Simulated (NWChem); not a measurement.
System: GaNH$_{3}$F$_{3}$; SMILES of its parts N.[F][Ga]([F])[F]

Output (shortened):

```
             Northwest Computational Chemistry Package (NWChem) 7.3.0
             --------------------------------------------------------

 C3V symmetry detected

                             Geometry "geometry" -> ""
                             -------------------------

 Output coordinates in angstroms (scale by  1.889725989 to convert to a.u.)

  No.       Tag          Charge          X              Y              Z
 ---- ---------------- ---------- -------------- -------------- --------------
    1 Ga                  31.0000     0.00000000     0.00000000     0.19627594
    2 F                    9.0000     1.22221093     1.22221093     0.50173994
    3 F                    9.0000     0.44736025    -1.66957119     0.50173994
    4 F                    9.0000    -1.66957119     0.44736025     0.50173994
    5 N                    7.0000     0.00000000     0.00000000    -1.85711706
    6 H                    1.0000    -0.92560129     0.24801412    -2.21057106
    7 H                    1.0000     0.24801412    -0.92560129    -2.21057106
    8 H                    1.0000     0.67758717     0.67758717    -2.21057106

 Effective nuclear repulsion energy (a.u.)     429.2678565181

      Symmetry information
      --------------------

 Group name             C3v
 Group number             17
 Group order               6
 No. of unique centers     4

                                 NWChem DFT Module
                                 -----------------

 Summary of "ao basis" -> "ao basis" (spherical)
 ------------------------------------------------------------------------------
       Tag                 Description            Shells   Functions and Types
 ---------------- ------------------------------  ------  ---------------------
 Ga                        def2-tzvp                16       48   6s5p4d1f
 F                         def2-tzvp                11       31   5s3p2d1f
 N                         def2-tzvp                11       31   5s3p2d1f
 H                         def2-tzvp                 4        6   3s1p

      Symmetry analysis of basis
      --------------------------

        a1         55
        a2         13
        e         122

  Rotation of axis

            General Information
            -------------------
          SCF calculation type: DFT
          Wavefunction type:  closed shell.
          No. of atoms     :     8
          No. of electrons :    68
           Alpha electrons :    34
            Beta electrons :    34
          Charge           :     0
          Spin multiplicity:     1
          Use of symmetry is: on ; symmetry adaption is: on
          Maximum number of iterations: 150
          AO basis - number of functions:   190
                     number of shells:    72
          Convergence on energy requested:  1.00D-06
          Convergence on density requested:  1.00D-05
          Convergence on gradient requested:  5.00D-04

              XC Information
              --------------
                         B3LYP Method XC Potential
                     Hartree-Fock (Exact) Exchange  0.200
                        Slater Exchange Functional  0.800 local
                    Becke 1988 Exchange Functional  0.720 non-local
              Lee-Yang-Parr Correlation Functional  0.810
                  VWN I RPA Correlation Functional  0.190 local

             Grid Information
             ----------------
          Grid used for XC integration:  medium
          Radial quadrature: Mura-Knowles
          Angular quadrature: Lebedev.
          Tag              B.-S. Rad. Rad. Pts. Rad. Cut. Ang. Pts.
          ---              ---------- --------- --------- ---------
          Ga                  1.30      112           9.0       590
          F                   0.50       49          10.0       434
          N                   0.65       49           8.0       434
          H                   0.35       45          10.0       434
          Grid pruning is: on
          Number of quadrature shells:   255
          Spatial weights used:  Erf1

      Superposition of Atomic Density Guess
      -------------------------------------

 Sum of atomic energies:       -2277.28989881

      Non-variational initial energy
      ------------------------------

 Total energy =   -2277.997565
 1-e energy   =   -4033.927688
 2-e energy   =    1326.662267
 HOMO         =      -0.472731
 LUMO         =      -0.049844

      Symmetry analysis of molecular orbitals - initial
      -------------------------------------------------

  Numbering of irreducible representations:

     1 a1          2 a2          3 e

  Orbital symmetries:

     1 a1          2 a1          3 e           4 e           5 a1
     6 a1          7 e           8 e           9 a1         10 a1
    11 e          12 e          13 a1         14 a1         15 e
    16 e          17 a1         18 e          19 e          20 e
    21 e          22 a1         23 a1         24 e          25 e
    26 a1         27 e          28 e          29 a2         30 e
    31 e          32 e          33 e          34 a1         35 a1
    36 a1         37 e          38 e          39 e          40 e
    41 a1         42 a1         43 e          44 e

------------------------------------------------------------
EAF file 0: "./job.aoints.0" size=141557760 bytes
------------------------------------------------------------
               write      read    awrite     aread      wait
               -----      ----    ------     -----      ----
     calls:      270         0         0         0         0
   data(b): 1.42e+08  0.00e+00  0.00e+00  0.00e+00
   time(s): 0.00e+00  0.00e+00  0.00e+00  0.00e+00  0.00e+00
rate(mb/s): 0.00e+00  0.00e+00
------------------------------------------------------------

     ---------------------------------------------
      Total Density - Mulliken Population Analysis
     ---------------------------------------------

[...]
```

Level: B3LYP/def2-TZVP. Structure relaxed at the PBE0/def2-SVP level. B3LYP is NWChem's, with the RPA form of VWN correlation.

Problem. Write an input that gives this output.

Solution. One answer among several that fit: the input that was run:
```
start job
memory heap 200 mb stack 900 mb global 1100 mb
geometry units angstroms noautoz
  Ga     0.000000     0.000000     0.178814
  F      0.678708     1.589640     0.484278
  F      1.037315    -1.382598     0.484278
  F     -1.716022    -0.207042     0.484278
  N      0.000000     0.000000    -1.874579
  H     -0.951147    -0.116495    -2.228033
  H      0.576461    -0.765470    -2.228033
  H      0.374686     0.881965    -2.228033
end
basis spherical
  * library def2-tzvp
end
dft
  xc b3lyp
  iterations 150
  semidirect filesize 400000000
  mulliken
end
task dft energy
```
